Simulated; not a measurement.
Stretching the Ga1–H2 bond in GaH (multiplicity 1 held). Energies count from the point at 1.689 Å.


| level | energy at R = 6.756 Å (kcal/mol) | minus FCI/cc-pVDZ | cost |
|---|---|---|---|
| R-HF/cc-pVDZ | 134.76 | 70.38 | - |
| U-HF/cc-pVDZ | 47.16 | -17.22 | - |
| R-MP2/cc-pVDZ | 84.44 | 20.06 | - |
| U-MP2/cc-pVDZ | 60.42 | -3.97 | - |
| R-SCS-MP2/cc-pVDZ | 74.29 | 9.91 | - |
| U-SCS-MP2/cc-pVDZ | 62.73 | -1.66 | - |
| R-CCSD/cc-pVDZ | 69.65 | 5.27 | - |
| U-CCSD/cc-pVDZ | 63.97 | -0.41 | - |
| R-CCSD(T)/cc-pVDZ | 48.95 | -15.44 | ×1 |
| U-CCSD(T)/cc-pVDZ | 64.21 | -0.17 | - |
| R-CCSDT/cc-pVDZ | 64.44 | 0.06 | - |
| R-CCSDT(Q)/cc-pVDZ | 64.16 | -0.22 | ×1 |
| CASSCF(4,5)/cc-pVDZ | 61.11 | -3.27 | - |
| SC-NEVPT2 on CASSCF(4,5)/cc-pVDZ | 62.12 | -2.26 | - |
| FIC-NEVPT4(SD) on CASSCF(4,5)/cc-pVDZ | 63.48 | -0.90 | - |
| FIC-MRCISD on CASSCF(4,5)/cc-pVDZ | 63.97 | -0.41 | - |
| FIC-MRCISD+Q on CASSCF(4,5)/cc-pVDZ | 63.92 | -0.46 | - |
| FCI/cc-pVDZ | 64.38 | 0.00 | - |

 Full CI is exact for the correlated electrons in its own basis alone.

The rows run from 47.16 (U-HF/cc-pVDZ) to 134.76 kcal/mol (R-HF/cc-pVDZ). In cc-pVDZ the value moves R-HF 134.76, R-MP2 84.44, R-CCSD 69.65, R-CCSD(T) 48.95, a shift of -85.81 from R-HF to R-CCSD(T). At this length R-CCSD ends 5.27 kcal/mol above full CI and R-CCSD(T) falls 15.44 below it: both are failures of these methods on a closed-shell reference as the bond breaks, not the bond's true energy.

Restricted levels (R-, RO-) in cc, def2 and unpolarised 6-31G sets keep to the state of the molecule at rest. U- levels take the lowest unrestricted solution at each point, which mixes spins at long bonds. Active spaces are followed from rest. Full CI gives the lowest state of the spin. Levels need not reach the same state.

Correlated levels freeze the cores. Filled d and f shells under p-block atoms count as core.

Doubts at one or more of the structures used: a restricted determinant that unrestricted orbitals would lower (R-HF/cc-pVDZ, R-MP2/cc-pVDZ, R-SCS-MP2/cc-pVDZ, R-CCSD/cc-pVDZ, R-CCSD(T)/cc-pVDZ, R-CCSDT/cc-pVDZ, R-CCSDT(Q)/cc-pVDZ); a spin-contaminated determinant (U-HF/cc-pVDZ, U-MP2/cc-pVDZ, U-SCS-MP2/cc-pVDZ, U-CCSD/cc-pVDZ, U-CCSD(T)/cc-pVDZ); other coupled-cluster roots lie near (R-CCSD/cc-pVDZ, R-CCSD(T)/cc-pVDZ, R-CCSDT/cc-pVDZ, R-CCSDT(Q)/cc-pVDZ); T1 above 0.05 (R-CCSD/cc-pVDZ, R-CCSD(T)/cc-pVDZ, R-CCSDT/cc-pVDZ, R-CCSDT(Q)/cc-pVDZ).

The values were computed with Gaussian orbitals. Values without a source in brackets are computed.

Costs are rough ratios of core time to R-CCSD(T)/cc-pVDZ (about 1.0 s over the structures, on one shared machine); a dash marks a level with no comparable run of its own.
